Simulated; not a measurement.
Program: an electronic-structure code. Geometries: PBE0-D4/def2-TZVP. ΔE: electronic, gas phase. CCSD(T)/CBS adds triple-zeta CCSD(T) − MP2 to the extrapolated MP2 energy (def2 sets, frozen cores). This one scheme is used for every species. DFT in def2-TZVPP. Open shells (•) are unrestricted, without spin–orbit coupling. For Ge outer-core shells are correlated without core-valence functions, which leaves a few kJ/mol of doubt a bond. Scalar relativity is left out up to krypton. Each species was taken in one conformer, which may not be the lowest.

Reaction (homolysis of the C–C bond): `C[CH2][GeH2][Cl]` → `[CH2][GeH2][Cl]`• + `[CH3]`•

`C[CH2][GeH2][Cl]`:

```xyz
11

C    -0.586    0.637    1.151
C     0.633    0.050    0.454
Ge    0.278   -0.493   -1.383
Cl   -1.271   -2.009   -1.319
H    -0.946    1.534    0.641
H    -0.354    0.915    2.182
H    -1.410   -0.079    1.178
H     1.457    0.770    0.422
H     1.003   -0.832    0.984
H    -0.291    0.652   -2.238
H     1.487   -1.146   -2.071
```

`[CH2][GeH2][Cl]`•:

Cartesian coordinates in Å:
```
C -0.528 -0.718 -0.799
Ge 0.197 0.577 0.404
Cl 1.693 -0.404 1.633
H -1.371 -1.342 -0.524
H -0.066 -0.927 -1.757
H 0.934 1.700 -0.335
H -0.859 1.114 1.377
```

`[CH3]`•:

Z-matrix (Å, degrees):
```
C
H 1 1.080
H 1 1.080 2 120.0
H 1 1.080 2 120.0 3 180.0
```

```
       level  ΔE (kJ/mol)
     PBE0-D4        393.1
MP2/def2-SVP        411.4
```

What does CCSD(T)/CBS give? (An estimate is asked.)

The program gave: +402.0 kJ/mol. The listed levels differ from it by -8.9, 9.4 kJ/mol.

What do rigid-rotor, harmonic-oscillator terms from PBE0-D4/def2-TZVP frequencies (298.15 K, 1 bar) make of the CCSD(T)/CBS value? (Best estimate.)

The program gave: ΔZPE = -33.7 kJ/mol, ΔH = +375.9 kJ/mol, ΔS = 173 J/(mol·K), ΔG = +324.2 kJ/mol. Open shells count their whole term as degenerate.

Largest T1 diagnostic among the species: 0.011.

Leaving LDA and LC-ωPBE aside and taking each functional with its dispersion term where it has one, the values, not all of them listed here, spread over 39.2 kJ/mol, from r2SCAN0-D4 to ωB97X-V. LDA lies +82.2 kJ/mol from PBE without D4, its usual overbinding. The D4 term adds +12.5 kJ/mol with B3LYP and +6.8 kJ/mol with PBE0; it sums over pairs of atoms, weighted by their polarisabilities, and B3LYP, whose exchange is more repulsive, gets the larger term.

B3LYP here is the variant with VWN-RPA as its local correlation; programs differ in this.

CCSD(T)/CBS has its own doubt, a few kJ/mol and more with outer-core shells, so smaller differences from it don't rank the levels.

Wall-clock times of runs on species here (4 to 11 atoms): LC-wPBE/def2-TZVPP single point (2 runs), 2.4 to 2.5 s each on 4 threads; PBE0-D4/def2-TZVPP single point (3 runs), 0.35 to 3 s each on 2 to 4 threads; CCSD(T)/def2-SVP single point (3 runs), 0.4 to 6.5 s each on 2 to 4 threads; wB97X-V/def2-TZVPP single point (3 runs), 1.1 to 7.5 s each on 2 to 4 threads; PBE0-D4/def2-TZVP vibrational analysis (3 runs), 3.1 s to 2.3 min each on 2 to 4 threads; CCSD(T)/def2-TZVPP single point (3 runs), 1.1 s to 2.5 min each on 2 to 4 threads. The processor was AMD EPYC 7B13 (where recorded). Some hosts were shared, and the program was a development build.
